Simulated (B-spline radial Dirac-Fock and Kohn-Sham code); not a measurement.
Level of theory: Dirac-Fock energy differences between relaxed states, corrected for Breit and QED terms; a radial B-spline solver. No correlation.

**Question.** Identify the element and charge state from the binding energies below (tabulated ground configuration; the least bound level is included).

| level | binding energy (eV) |
| --- | --- |
| L1 | 31786.6 |
| L2 | 30813.8 |
| M2 | 9749.7 |
| M4 | 7536.8 |
| N1 | 4383.3 |
| N4 | 3382.9 |
| N6,7 | 2915.6 |

**Answer.** No⁵²⁺: Z = 102 with 50 electrons, [Kr] 4d10 4f4.

**Question.** An atom or ion in its tabulated ground configuration has these computed binding energies (the last is its least bound level). Which is it?

```tsv
level	binding energy (eV)
1s	158325.7
2p1/2	34362.3
2p3/2	27575.5
3p1/2	12429.9
3p3/2	10730.7
3d3/2	10120.3
4s	6388.2
```

**Answer.** Lr⁷⁴⁺: Z = 103 with 29 electrons, [Ar] 3d10 4s1. The hydrogen-like estimate √(E/Ry) = 107.9 for the K level lies 4.9 above Z (screening lowers it, relativity raises it); the outermost level, at 6388.2 eV, fixes the charge.

**Question.** An atom or ion in its tabulated ground configuration has these computed binding energies (the last is its least bound level). Which is it?

```
level  binding energy (eV)
    K               8511.6
   L1               1196.3
   L2               1055.3
   L3               1038.2
   M2                228.6
   M3                226.0
 M4,5                159.4
```

**Answer.** Ni⁷⁺: Z = 28 with 21 electrons, [Ar] 3d3. The hydrogen-like estimate √(E/Ry) = 25.0 for the K level lies 3.0 below Z; the outermost level, at 159.4 eV, fixes the charge.

**Question.** An atom or ion in its tabulated ground configuration has these computed binding energies (the last is its least bound level). Which is it?

| level | binding energy (eV) |
| --- | --- |
| K | 50126.2 |
| L2 | 9188.9 |
| L3 | 8544.2 |
| M1 | 3248.7 |
| M2 | 3066.3 |
| M3 | 2924.7 |
| M4,5 | 2609.5 |

**Answer.** Eu³⁶⁺: Z = 63 with 27 electrons, [Ar] 3d9. The hydrogen-like estimate √(E/Ry) = 60.7 for the K level lies 2.3 below Z (screening lowers it, relativity raises it); the outermost level, at 2609.5 eV, fixes the charge.

**Question.** An atom or ion in its tabulated ground configuration has these computed binding energies (the last is its least bound level). Which is it?

| level | binding energy (eV) |
| --- | --- |
| 1s | 62477.4 |
| 2p1/2 | 11132.5 |
| 3s | 3533.6 |
| 3p3/2 | 3082.3 |
| 3d5/2 | 2659.0 |
| 4p3/2 | 1324.6 |
| 4d | 1166.8 |

**Answer.** Yb³⁰⁺: Z = 70 with 40 electrons, [Kr] 4d4. The hydrogen-like estimate √(E/Ry) = 67.8 for the K level lies 2.2 below Z (screening lowers it, relativity raises it); the outermost level, at 1166.8 eV, fixes the charge.
